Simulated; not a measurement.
The numbers below are computed, except where a source is named.
Pa2+, 89 electrons, occupied as [Rn] 5f2 6d1 (the NIST ground configuration).

Code: a radial shooting solver on a logarithmic mesh with Libxc functionals. Model: non-relativistic Kohn-Sham, PBE, spin-unpolarised, spherical densities, point nucleus; relativity is left out, which matters for an element this heavy.

Energy parts (Ry):
| part | energy |
|---|---|
| total | -50021.1626 |
| kinetic | 50010.9927 |
| electron-nucleus | -118585.9201 |
| Hartree | 19408.0768 |
| exchange-correlation | -854.3120 |

Orbitals (lengths in bohr, moments of r in powers of bohr; <r^-3> diverges for s and p1/2; r(max) is where P^2 peaks):
orbital  occ.  eigenvalue (Ry)      <r>  <r^-3>       <r^4>   r(max)
1s          2        -7217.914  0.01662       -   3.426e-07  0.01103
2s          2        -1249.200  0.06959       -  0.00005373  0.05972
2p          6        -1208.079  0.05869   27190  0.00003333  0.04623
3s          2        -313.9406   0.1734       -    0.001736   0.1616
3p          6        -293.8915   0.1645    6135    0.001508   0.1514
3d         10        -256.4441   0.1426    1115   0.0009657   0.1181
4s          2        -79.10689   0.3710       -     0.03399   0.3530
4p          6        -69.90232   0.3707    1571     0.03509   0.3498
4d         10        -52.76082   0.3676   261.1     0.03688   0.3375
4f         14        -29.06914   0.3560   66.39     0.03895   0.2876
5s          2        -17.82392   0.7709       -      0.6150   0.7304
5p          6        -14.30690   0.8054   366.5      0.7528   0.7541
5d         10         -8.19535   0.9012   50.14       1.277   0.8147
5f          2         -1.49370    1.361   6.007       10.10    1.034
6s          2         -3.43426    1.718       -       15.44    1.574
6p          6         -2.45792    1.924   59.26       25.26    1.726
6d          1         -1.08880    2.695   4.756       109.8    2.259

The highest occupied level is 6d at -14.814 eV. The electron density at the nucleus is 5.437e+05 e/bohr^3.

The calculation behind this needed 0.14 s of wall time on one thread (processor not recorded).
